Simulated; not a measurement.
Values are calculated unless marked as measured or tabulated.
Question: The table gives one normalised radial function P(r) = r R(r) of Lr36+ in [Kr] 4d10 4f14 5s2 5p5 (r in bohr). Code: a radial shooting solver on a logarithmic mesh with Libxc functionals. Model: scalar-relativistic Kohn-Sham, BLYP, spin-polarised, spherical densities, finite nucleus; open shells are filled with parallel spins first (spin-orbit coupling, left out, can overturn this in heavy ions); Fermi nuclear charge, rms radius 5.95 fm (estimated from 0.836 A^(1/3) + 0.57 fm).

r,P
0.001217,0.0000
0.001395,0.0000
0.001585,0.0000
0.001802,0.0000
0.002064,0.0000
0.002346,0.0000
0.002666,0.0000
0.003055,0.0000
0.003472,0.0000
0.003946,0.0000
0.004521,0.0000
0.005138,0.0001
0.005839,0.0001
0.00669,0.0002
0.007604,0.0003
0.008642,0.0005
0.009901,0.0007
0.01125,0.0012
0.01279,0.0019
0.01465,0.0030
0.01665,0.0047
0.01893,0.0073
0.02169,0.0115
0.02465,0.0176
0.02801,0.0268
0.03209,0.0413
0.03648,0.0615
0.04146,0.0905
0.0475,0.1344
0.05398,0.1920
0.06135,0.2698
0.07029,0.3796
0.07989,0.5123
0.0908,0.6760
0.104,0.8826
0.1182,1.1024
0.1344,1.3354
0.154,1.5782
0.175,1.7787
0.1989,1.9264
0.2278,1.9994
0.259,1.9720
0.2943,1.8473
0.3372,1.6207
0.3832,1.3442
0.4356,1.0405
0.499,0.7280
0.5672,0.4748
0.6446,0.2799
0.7385,0.1405
0.8394,0.0640
0.954,0.0250
1.093,0.0077
1.242,0.0021
1.412,0.0004
1.617,0.0001
1.838,0.0000

Which n and l does it have? It may be an empty orbital.

Answer: n = 4, l = 3: the number of nodes gives n - l - 1 = 0, the rise at small r (about r^(l+1), flatter next to the nucleus through relativity) gives l, and the extent must fit the shell. The curve is that of 4f down; the table hardly tells the two spins apart. 4f down: eigenvalue -1774.9 eV, 0 radial nodes, <r> = 0.281 bohr, 90 % of the charge inside 0.427 bohr.

The calculation behind this took 0.25 s (wall time) on one thread (processor not recorded).
